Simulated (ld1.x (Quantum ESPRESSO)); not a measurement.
# Configuration tests for Co (PAW)

ld1.x (Quantum ESPRESSO) 7.5 input, shortened:

```
&input
   title='Co', zed=27., rel=1, dft='PZ', iswitch=3,
   config='[Ar] 3d7 4s2 4p0'
 /
 &inputp
   pseudotype=3, lpaw=.true., tm=.true., lloc=-1, rcloc=1.05,
   nlcc=.true.,
   which_augfun='PSQ', rmatch_augfun_nc=.true.
 /
6
3S  1  0   2.00   0.00  1.25  1.50  0.0
4S  2  0   2.00   0.00  1.25  1.50  0.0
3P  2  1   6.00   0.00  1.15  1.35  0.0
4P  3  1   0.00   0.00  1.15  1.35  0.0
3D  3  2   7.00   0.00  1.20  1.35  0.0
3D  3  2   0.00   2.40  1.20  1.35  0.0
 &test
   configts(1)='3s2 3p6 3d7 4s2 4p0'
 /
```

Energies are relative to the spin-unpolarised reference configuration 3s2 3p6 3d7 4s2 4p0; without spin polarisation the order of configurations can differ from experiment. Not all tests gave a result: test run stopped at test 4 of 9 (negative rho).

Its overlap operator is not positive definite in a basis up to 400 Ry (lowest eigenvalue s -0.02, p -4.91), so the file is unfit for use: the generalised eigenproblem breaks down once the basis is large enough, and its test numbers describe a broken file.

```json
{"valence configuration": "3s2 3p6 3d7 4s1 4p0", "charge": "+1", "ΔE all-electron (eV)": "9.296", "error AE − PS (meV)": "-3.6"}
{"valence configuration": "3s2 3p6 3d7 4s0 4p0", "charge": "+2", "ΔE all-electron (eV)": "26.380", "error AE − PS (meV)": "-17"}
{"valence configuration": "3s2 3p6 3d6 4s0 4p0", "charge": "+3", "ΔE all-electron (eV)": "62.569", "error AE − PS (meV)": "-134"}
```

Levels in the configuration 3s2 3p6 3d6 4s0 4p0:

| level | all-electron (eV) | pseudo (eV) |
| --- | --- | --- |
| 3s | -140.261 | -140.579 |
| 3p | -103.691 | -104.025 |
| 3d | -45.475 | -45.884 |

The ghost test of this file was not conclusive.

Timing: the calculation behind this took 1.4 s (wall time) on one thread (processor not recorded).
